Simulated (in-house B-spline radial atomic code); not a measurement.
Whole-atom quantities along the 39-electron series, configuration 1s2 2s2 2p6 3s2 3p6 3d10 4s2 4p6 4d3/2(3). Breit and QED terms are first order and not part of the total energy; the density at the nucleus is averaged over the nuclear charge. Computed with a radial B-spline atomic code at the basis-set limit: Dirac-Hartree-Fock, jj configuration that fills j = l - 1/2 first, finite nuclei.

```json
{"ion": "Bk58+", "Z": "97", "E/Z² (Eh)": "-3.1388", "Σ<r²> (bohr²)": "1.3735", "n(0)/Z³ (bohr⁻³)": "8.9741", "Lamb diamagnetic shielding (ppm)": "13261.5", "repulsion over attraction": "0.069547", "Breit energy (eV)": "1168.39", "self-energy (eV)": "1165.17", "vacuum polarisation (eV)": "-298.5"}
{"ion": "Cf59+", "Z": "98", "E/Z² (Eh)": "-3.1535", "Σ<r²> (bohr²)": "1.3341", "n(0)/Z³ (bohr⁻³)": "9.433", "Lamb diamagnetic shielding (ppm)": "13503.7", "repulsion over attraction": "0.068601", "Breit energy (eV)": "1212.56", "self-energy (eV)": "1220.58", "vacuum polarisation (eV)": "-317.96"}
{"ion": "Es60+", "Z": "99", "E/Z² (Eh)": "-3.1684", "Σ<r²> (bohr²)": "1.2961", "n(0)/Z³ (bohr⁻³)": "9.9449", "Lamb diamagnetic shielding (ppm)": "13751.5", "repulsion over attraction": "0.067663", "Breit energy (eV)": "1258.15", "self-energy (eV)": "1278.49", "vacuum polarisation (eV)": "-338.83"}
{"ion": "Fm61+", "Z": "100", "E/Z² (Eh)": "-3.1835", "Σ<r²> (bohr²)": "1.2596", "n(0)/Z³ (bohr⁻³)": "10.457", "Lamb diamagnetic shielding (ppm)": "14004.7", "repulsion over attraction": "0.066736", "Breit energy (eV)": "1305.14", "self-energy (eV)": "1339.04", "vacuum polarisation (eV)": "-360.99"}
{"ion": "Md62+", "Z": "101", "E/Z² (Eh)": "-3.1988", "Σ<r²> (bohr²)": "1.2244", "n(0)/Z³ (bohr⁻³)": "11.038", "Lamb diamagnetic shielding (ppm)": "14264.4", "repulsion over attraction": "0.065814", "Breit energy (eV)": "1353.66", "self-energy (eV)": "1402.43", "vacuum polarisation (eV)": "-384.8"}
{"ion": "No63+", "Z": "102", "E/Z² (Eh)": "-3.2143", "Σ<r²> (bohr²)": "1.1905", "n(0)/Z³ (bohr⁻³)": "11.659", "Lamb diamagnetic shielding (ppm)": "14530.4", "repulsion over attraction": "0.0649", "Breit energy (eV)": "1403.73", "self-energy (eV)": "1468.85", "vacuum polarisation (eV)": "-410.26"}
```

Question: With what power of Z does the column «vacuum polarisation (eV)» change over this range?

Answer: A fit of the logarithm of its size against log Z from Z = 97 to 102 has slope 6.33.

Run times: 6 timed runs behind this took 0.34 to 0.53 s of wall time each (median 0.48 s), on one thread (processor not recorded).
